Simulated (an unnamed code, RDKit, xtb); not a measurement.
System: dichloro(dimethyl)silane, C2H6Cl2Si, net charge 0, singlet state. SMILES: C[Si](C)(Cl)Cl

Atoms: Si1, Cl2, Cl3, C4, C5, H6, H7, H8, H9, H10, H11. Bonds: Si1-Cl2, Si1-Cl3, Si1-C4, Si1-C5, C4-H6, C4-H7, C4-H8, C5-H9, C5-H10, C5-H11.

Optimised bond lengths (Å) and angles (degrees) at several levels: GFN-FF with xtb; MMFF94 with RDKit; UFF with RDKit; GFN1-xTB with xtb; GFN2-xTB with xtb; B3LYP-D3(BJ)/def2-TZVP with the unnamed code.

```
coordinate   GFN-FF  MMFF94    UFF  GFN1-xTB  GFN2-xTB  B3LYP-D3(BJ)/def2-TZVP
-----------  ------  ------  -----  --------  --------  ----------------------
Si1-Cl2       2.089   2.049  2.094     2.024     2.033                   2.070
Si1-C4        1.868   1.843  1.867     1.919     1.901                   1.855
C4-H6         1.086   1.095  1.109     1.096     1.087                   1.090
C4-H7         1.086   1.095  1.109     1.095     1.086                   1.092
Cl2-Si1-Cl3   106.3   105.1  109.5     110.5     108.3                   107.8
Cl2-Si1-C4    108.8   109.5  109.5     109.1     109.1                   108.6
```
